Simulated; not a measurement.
The numbers below are computed, except where a source is named.
Species: Fr+. Configuration: [Xe] 4f14 5d8 6s2 6p6 7s2 (not the ground configuration).

Code: a radial shooting solver on a logarithmic mesh with Libxc functionals. Model: Dirac Kohn-Sham, PBE, spin-unpolarised, spherical densities, point nucleus; open shells fill j = l - 1/2 first.

Energy parts (Ry):
| part | energy |
|---|---|
| total | -48648.0680 |
| kinetic | 58055.5371 |
| electron-nucleus | -124114.0045 |
| Hartree | 18273.7218 |
| exchange-correlation | -863.3224 |

Orbitals (lengths in bohr, moments of r in powers of bohr; r(max) is where P^2 peaks; r(90%) holds 90 % of the orbital's charge):
| orbital | occ. | eigenvalue (Ry) | r(90%) | <r^2> | r(max) | <r> | small-component weight |
|---|---|---|---|---|---|---|---|
| 1s1/2 | 2 | -7441.039 | 0.0272 | 0.0003052 | 0.008939 | 0.01479 | 1.12e-01 |
| 2s1/2 | 2 | -1361.605 | 0.0968 | 0.004539 | 0.05273 | 0.06144 | 2.61e-02 |
| 2p1/2 | 2 | -1310.275 | 0.0843 | 0.003164 | 0.03815 | 0.05011 | 2.62e-02 |
| 2p3/2 | 4 | -1096.381 | 0.0970 | 0.004337 | 0.04646 | 0.05967 | 2.26e-02 |
| 3s1/2 | 2 | -337.3977 | 0.236 | 0.02936 | 0.1485 | 0.1598 | 8.88e-03 |
| 3p1/2 | 2 | -314.1880 | 0.227 | 0.02654 | 0.1380 | 0.1506 | 8.83e-03 |
| 3p3/2 | 4 | -265.6454 | 0.251 | 0.03276 | 0.1546 | 0.1679 | 7.78e-03 |
| 3d3/2 | 4 | -228.2841 | 0.226 | 0.02477 | 0.1195 | 0.1453 | 7.67e-03 |
| 3d5/2 | 6 | -218.1731 | 0.233 | 0.02644 | 0.1239 | 0.1505 | 7.40e-03 |
| 4s1/2 | 2 | -83.19889 | 0.501 | 0.1383 | 0.3320 | 0.3498 | 3.14e-03 |
| 4p1/2 | 2 | -72.94175 | 0.507 | 0.1391 | 0.3287 | 0.3495 | 3.04e-03 |
| 4p3/2 | 4 | -60.65657 | 0.557 | 0.1683 | 0.3616 | 0.3848 | 2.64e-03 |
| 4d3/2 | 4 | -44.14532 | 0.572 | 0.1708 | 0.3508 | 0.3848 | 2.43e-03 |
| 4d5/2 | 6 | -41.85983 | 0.587 | 0.1805 | 0.3605 | 0.3958 | 2.33e-03 |
| 4f5/2 | 6 | -20.27335 | 0.617 | 0.1832 | 0.3120 | 0.3939 | 1.99e-03 |
| 4f7/2 | 8 | -19.71207 | 0.625 | 0.1884 | 0.3164 | 0.3995 | 1.94e-03 |
| 5s1/2 | 2 | -18.19407 | 1.06 | 0.6225 | 0.7033 | 0.7463 | 9.45e-04 |
| 5p1/2 | 2 | -14.40548 | 1.12 | 0.6885 | 0.7289 | 0.7830 | 8.58e-04 |
| 5p3/2 | 4 | -11.71431 | 1.23 | 0.8339 | 0.8004 | 0.8620 | 7.30e-04 |
| 5d3/2 | 4 | -6.19394 | 1.45 | 1.112 | 0.8826 | 0.9892 | 5.54e-04 |
| 5d5/2 | 4 | -5.80407 | 1.49 | 1.179 | 0.9070 | 1.018 | 5.27e-04 |
| 6s1/2 | 2 | -3.32363 | 2.35 | 3.068 | 1.524 | 1.658 | 2.27e-04 |
| 6p1/2 | 2 | -2.26149 | 2.67 | 3.895 | 1.677 | 1.863 | 1.80e-04 |
| 6p3/2 | 4 | -1.81274 | 2.99 | 4.859 | 1.860 | 2.080 | 1.46e-04 |
| 7s1/2 | 2 | -0.66477 | 5.75 | 18.16 | 3.654 | 4.036 | 4.00e-05 |
| 6d3/2 | 0 | -0.62799 | 4.66 | 11.00 | 2.537 | 3.092 | 6.54e-05 |
| 6d5/2 | 0 | -0.59357 | 4.83 | 11.85 | 2.634 | 3.210 | 6.06e-05 |
| 7p1/2 | 0 | -0.44819 | 6.94 | 26.20 | 4.335 | 4.844 | 2.77e-05 |
| 7p3/2 | 0 | -0.38949 | 7.61 | 31.63 | 4.781 | 5.325 | 2.36e-05 |

The highest occupied level is 7s1/2 at -9.045 eV. Summed over all electrons, <r^2> = 90.93 bohr^2, which gives a Langevin (diamagnetic) susceptibility term of -72 x 10^-6 cm^3/mol.

The run behind this needed 0.23 s of wall time on one thread (processor not recorded).
